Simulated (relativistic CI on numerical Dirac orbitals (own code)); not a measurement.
## Slater and spin-orbit integrals, Hs XVII

Method of calculation: Dirac-Coulomb-Breit CI, orbitals from a KLI potential per configuration, model QED (radiative potential, 1s self-energy scaled to tabulated hydrogen-like ionisation energies), unscaled Slater integrals (own radial code, finite nucleus).

Slater integrals F^k, G^k are unscaled and averaged over j, outside the closed core [Xe] 4f14 5d10 6p6; ζ comes from projecting the Hamiltonian with its Breit term on Σ l·s of the shell.

- 5f6 6s2: F^2(5f,5f) = 145350, F^4(5f,5f) = 98164, F^6(5f,5f) = 73503, ζ(5f) = 12703 cm⁻¹; <r>(5f) = 0.7029, <r^2>(5f) = 0.5649 (bohr units).
- 5f8: F^2(5f,5f) = 143950, F^4(5f,5f) = 97136, F^6(5f,5f) = 72689, ζ(5f) = 12369 cm⁻¹; <r>(5f) = 0.7098, <r^2>(5f) = 0.5763 (bohr units).
- 5f7 6s: F^2(5f,5f) = 144650, F^4(5f,5f) = 97651, F^6(5f,5f) = 73097, ζ(5f) = 12535, G^3(5f,6s) = 58114 cm⁻¹; <r>(5f) = 0.7064, <r^2>(5f) = 0.5706, <r>(6s) = 0.9284, <r^2>(6s) = 0.9555 (bohr units).

Averages of the first 7 configurations, taken without configuration mixing, which lowers the lowest level and can move excited configurations by several eV; other configurations of the list can lie among them:

| Configuration | Parity | States | Average energy above the lowest level (eV) |
| --- | --- | --- | --- |
| 5f6 6s2 | even | 3003 | 25.1 |
| 5f8 | even | 3003 | 114.9 |
| 5f7 6s | odd | 6864 | 68.8 |
| 5f5 6s2 7s | odd | 4004 | 177.0 |
| 5f4 6s2 7s2 | even | 1001 | 338.0 |
| 5f5 6s2 8s | odd | 4004 | 256.9 |
| 5f6 7s2 | even | 3003 | 417.0 |

Time and hardware: the calculation behind this took 1.1 s of wall time on one thread (processor not recorded).
